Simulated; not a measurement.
A set of 12 reactions (redistribution), with CCSD(T)/CBS values in kJ/mol:

| reaction | ΔE |
| --- | --- |
| `N[SiH2]C[Si](N)(F)F` + `[SiH3]BCl` → `N[Si](F)(F)[SiH3]` + `N[SiH2]CBCl` | -7.5 |
| `CB(O)Br` + `[GeH3][Br]` → `OB(Br)Br` + `[CH3][GeH3]` | 37.0 |
| `C[N]1[CH2][GeH2]1` + `O/C=C/[SiH3]` → `C[N]1[CH2][GeH]1[OH]` + `C=C[SiH3]` | -69.9 |
| `[SiH3][SbH][SiH3]` + `BC(C)(F)Cl` → `BC(C)(F)[SiH3]` + `[SiH3][SbH][Cl]` | -35.9 |
| `[CH3][SnH2][SiH3]` + `[NH2][Zn][CH2]C=O` → `[CH3][SnH2][SiH2]N` + `O=C[CH2][ZnH]` | -10.5 |
| `O[SiH2]C(F)F` + `[CH3][Ti]([OH])([Cl])[Cl]` → `C[SiH2]C(F)F` + `[OH][Ti]([OH])([Cl])[Cl]` | -51.2 |
| `[SiH3]B1CO1` + `NC[SiH2]F` → `F[SiH2]C[SiH3]` + `NB1CO1` | -205.2 |
| `[OH][Al]([OH])[F]` + `[F][Hf]([F])([SH])[SH]` → `[OH][Al]([F])[SH]` + `[OH][Hf]([F])([F])[SH]` | -21.3 |
| `O[Si](O)(O)[O][Sn]([Cl])([Cl])[Cl]` + `[F][Al]([SH])[Cl]` → `[SH][Sn]([Cl])([Cl])[Cl]` + `O[Si](O)(O)[O][Al]([F])[Cl]` | -63.2 |
| `[CH3][AlH][SiH2][AlH2]` + `C[Si](C)(C)F` → `C[Si](C)(F)[AlH2]` + `[CH3][AlH][SiH2]C` | 58.0 |
| `[SiH3][GeH2][SiH2][SiH2][GeH3]` + `[OH][GeH2][GeH3]` → `[SiH3][GeH2][SiH2][GeH2][GeH3]` + `O[SiH2][GeH3]` | -79.7 |
| `O[SiH2]N[SiH2]Cl` + `C[Si](C)(F)Br` → `C[SiH2]N[SiH2]O` + `C[Si](F)(Cl)Br` | 18.2 |

Computed with an electronic-structure code on PBE0-D4/def2-TZVP structures; ΔE is electronic, products minus reactants. CBS: MP2 limit from def2 TZ/QZ plus the TZ coupled-cluster correction, frozen cores. This one scheme is used for every species. DFT in def2-TZVPP. def2 core potentials past Kr. For Br, Ge, Hf, Sb, Sn, Ti outer-core shells are correlated without core-valence functions, which leaves a few kJ/mol of doubt a bond. Scalar relativity is left out up to krypton. One conformer a species, not always the lowest. Close contacts that the SMILES don't draw, and that count in the energies: Cl···B 2.08 Å in `BC(C)(F)Cl`.

Give the mean, mean absolute and largest difference (level minus CCSD(T)/CBS, kJ/mol) for: PBE-D4, ωB97X-V, ωB97M-V, PBE, r2SCAN, PBE0, MP2/def2-TZVPP, CCSD/def2-TZVPP, CCSD(T)/def2-TZVPP, HF/def2-QZVPP, MP2/def2-QZVPP, HF/CBS(def2), MP2/CBS(def2), CCSD/CBS(def2). (Estimate.)

Computed: 
```tsv
level	mean	mean absolute	largest
PBE-D4	1.5	7.8	-21.7
ωB97X-V	-0.3	4.3	-9.7
ωB97M-V	-0.8	3.4	-8.6
PBE	1.4	8.3	-21.9
r2SCAN	0.6	6.1	-15.1
PBE0	0.7	6.4	15.4
MP2/def2-TZVPP	-0.5	4.0	12.8
CCSD/def2-TZVPP	0.0	1.6	-3.7
CCSD(T)/def2-TZVPP	0.8	2.2	8.0
HF/def2-QZVPP	-3.6	9.6	25.1
MP2/def2-QZVPP	-1.1	3.4	-10.7
HF/CBS(def2)	-3.6	9.7	25.2
MP2/CBS(def2)	-1.3	3.2	-11.0
CCSD/CBS(def2)	-0.8	2.6	7.1
```

The largest T1 diagnostic in the set is 0.024, for `[OH][Ti]([OH])([Cl])[Cl]` (customary mark 0.02).

CCSD(T)/CBS is a level of theory with its own doubt, and the functionals carry their triple-zeta basis error, so these figures describe this set and don't rank the functionals.

Wall times of runs on species here (5 to 17 atoms): PBE-D4/def2-TZVPP single point (48 runs), 0.7 to 13 s each on 2 to 5 threads, plus one NVIDIA H100 GPU for 5 of the runs; CCSD(T)/def2-QZVPP single point, 5.5 s on one NVIDIA H100 GPU, with 2 threads; B97M-V/def2-TZVPP single point (34 runs), 2.3 to 24 s each on 2 to 5 threads, plus one NVIDIA H100 GPU for 3 of the runs; wB97M-V/def2-TZVPP single point (48 runs), 2.5 to 38 s each on 2 to 5 threads, plus one NVIDIA H100 GPU for 5 of the runs; PBE0-D4/def2-TZVP relaxation (48 runs), 4.6 to 91 s each on 2 to 5 threads, plus one NVIDIA H100 GPU for 7 of the runs; PBE0-D4/def2-TZVP vibrational analysis (32 runs), 21 s to 3.3 min each on 2 to 5 threads, plus one NVIDIA H100 GPU for 2 of the runs. They ran on various AMD EPYC, Arm Neoverse and Intel Xeon processors (where recorded). Some hosts and some GPUs were shared with other jobs. The program was a development build.
